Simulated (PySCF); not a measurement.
A mixed set of molecules. Computed, not measured: TDDFT PBE0/def2-SVPD, vertical, gas phase, core orbitals frozen in the response in PySCF. Geometries: PBE0-D3(BJ)/def2-SVP; one conformer of each isolated species. Triplets are in the Tamm–Dancoff approximation. 'Strongest' means the level of largest summed f among the lowest 10 singlets; it needn't be the same kind of state in each.

Problem. Rank by computed HOMO energy, lowest first.
A. `OB(O)C1=C[C@@H](F)CC1`
B. `COB(OC)C1C[SiH2]C1`
C. `F[C@@H]1COB(C2CC2)O1`
D. `O1B(OCC1)[C@@H]1[C@H](F)C1`
E. `C(=C/C(CB(O)O)=C)/F`

Solution. C (-8.44 eV), D (-8.00 eV), A (-7.60 eV), B (-7.42 eV), E (-6.79 eV).

| SMILES | HOMO (eV) | strongest (eV) | T1 (eV) | first f ≥ 0.01 (nm) | f (S1) | S1 mainly |
| --- | --- | --- | --- | --- | --- | --- |
| F[C@@H]1COB(C2CC2)O1 | -8.44 | 8.09 | 7.18 | 159 | 0.051 | H→L (91%) |
| F[C@@H]1C[C@@H]1B1OCCO1 | -8.00 | 8.09 | 6.90 | 161 | 0.000 | H→L (94%) |
| OB(O)C1=C[C@@H](F)CC1 | -7.60 | 6.01 | 3.79 | 206 | 0.232 | H→L (94%) |
| COB(OC)C1C[SiH2]C1 | -7.42 | 7.72 | 6.08 | 172 | 0.008 | H→L (75%) |
| C=C(/C=C\F)CB(O)O | -6.79 | 5.55 | 3.06 | 223 | 0.455 | H→L (96%) |

H and L stand for HOMO and LUMO.


Cost: 5 timed runs behind this (TDDFT PBE0/def2-SVPD; inputs of 17 to 22 atoms) took 1.9 to 17 min of wall time each (median 5.5 min), on one thread of various Arm Neoverse processors. The hosts were shared with other jobs.
